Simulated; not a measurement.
Initial-state core-level shifts of the protactinium ion Pa3+ when its valence configuration changes from [Rn] 5f2. All-electron calculation, Dirac Kohn-Sham, PBE, spin-unpolarised, spherical densities, finite nucleus; open shells fill j = l - 1/2 first; Fermi nuclear charge, rms radius 5.6995 fm. Program: a radial shooting solver on a logarithmic mesh with Libxc functionals. Shifts are changes of the shell-averaged eigenvalues in eV (positive: less bound); the change of the density at the nucleus, which sets a Mossbauer isomer shift, is in e/bohr^3, on a base of 5.723e+06.

valence           1s       2p       4s       6s  density at nucleus
5f1 6d1       -4.573   -4.813   -5.161   -3.013               +90.3
5f1 7s1       -6.640   -6.981   -7.274   -4.950              +378.0
5f1.5 6d0.5   -2.234   -2.350   -2.519   -1.493               +43.7
7s1 7p1      -14.782  -15.532  -16.149  -10.896              +569.8
5f1 7p1       -7.479   -7.825   -8.127   -5.759              +142.2
7p2          -15.598  -16.356  -16.985  -11.671              +311.3
7s2          -13.959  -14.701  -15.308  -10.111              +826.3

Time and hardware: 8 timed runs behind this took 0.14 to 0.17 s of wall time each (median 0.15 s), on one thread (processor not recorded).
